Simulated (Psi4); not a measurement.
barium atom (Ba), singlet (core potentials on Ba).

Here is a job for Psi4.
```
memory 2 GB

molecule {
0 1
  Ba    0.00000000    0.00000000    0.00000000
}

set basis def2-svp

energy('wb97x-v')
print_variables()
```

Task: What does this run give for the number of basis functions and total energy?

Result: 
| Property | Result |
|---|---|
| number of basis functions | 30 |
| total energy | -25.4037 Eh |
